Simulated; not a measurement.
The numbers below are computed, except where a source is named.
Species: the zirconium ion Zr2+. Configuration: [Kr] 4d1.5 5p0.5 (fractional occupations, a model configuration). Level of theory: scalar-relativistic Kohn-Sham, Wu-Cohen GGA, spin-polarised, spherical densities, point nucleus; open shells are filled with parallel spins first (spin-orbit coupling, left out, can overturn this in heavy ions) (a radial shooting solver on a logarithmic mesh with Libxc functionals).

Unscreened Slater integrals over Kohn-Sham orbitals (hartree). They are taken over the spin-up orbitals. Empty in this configuration: 5s.

integral,value
"F0(5p,5p)",0.24391
"F2(5p,5p)",0.13229
"F0(5p,4d)",0.29435
"F2(5p,4d)",0.10366
"G1(5p,4d)",0.054287
"G3(5p,4d)",0.043935
"F0(5p,4p)",0.30919
"F2(5p,4p)",0.075532
"G0(5p,4p)",0.016708
"G2(5p,4p)",0.021606
"F0(5p,4s)",0.31300
"G1(5p,4s)",0.024566
"F0(5p,5s)",0.26312
"G1(5p,5s)",0.17013
"F0(4d,4d)",0.46443
"F2(4d,4d)",0.23307
"F4(4d,4d)",0.15164
"F0(4d,4p)",0.53785
"F2(4d,4p)",0.25615
"G1(4d,4p)",0.31256
"G3(4d,4p)",0.18965
"F0(4d,4s)",0.55610
"G2(4d,4s)",0.21620
"F0(4d,5s)",0.33809
"G2(4d,5s)",0.082638
"F0(4p,4p)",0.66312
"F2(4p,4p)",0.34891
"F0(4p,4s)",0.69941
"G1(4p,4s)",0.47275
"F0(4p,5s)",0.35975
"G1(4p,5s)",0.029972
"F0(4s,4s)",0.74329
"F0(4s,5s)",0.36485
"G0(4s,5s)",0.019069
"F0(5s,5s)",0.29009

Derived for the open shells (J is the average intra-shell exchange parameter used in DFT+U). 4d: Racah B = F2/49 - 5 F4/441 = 0.003037 hartree, C = 35 F4/441 = 0.01203 hartree, C/B = 3.96, F4/F2 = 0.651, J = (F2 + F4)/14 = 0.02748 hartree. 5p: J = F2/5 = 0.02646 hartree.

Run time: the calculation behind this took 0.28 s of wall time on one thread (processor not recorded).
